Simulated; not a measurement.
Question: Method: scalar-relativistic Kohn-Sham, LDA (Slater exchange, VWN5 correlation), spin-polarised, spherical densities, finite nucleus; open shells are filled with parallel spins first (spin-orbit coupling, left out, can overturn this in heavy ions); Fermi nuclear charge, rms radius of each element as measured or else 0.836 A^(1/3) + 0.57 fm; computed with a radial shooting solver on a logarithmic mesh with Libxc functionals. Response by self-consistent Sternheimer equations with the Hartree and adiabatic LDA kernel, the relativistic mass of each level held fixed and spin-orbit coupling left out. For heavy and open-shell atoms this level of theory can miss by tens of per cent. Rank Md+, I, Re, Co, Ra+, Zr, Ti (NIST ground configurations) by static dipole polarisability, largest first.

Answer: Zr 111.5, Ti 95.62, Ra+ 94.58, Re 58.97, Co 49.21, Md+ 43.30, I 34.10 bohr^3.

Cost: 7 timed runs behind this took 0.64 to 2.3 s of wall time each (median 1.4 s), on one thread (processor not recorded).
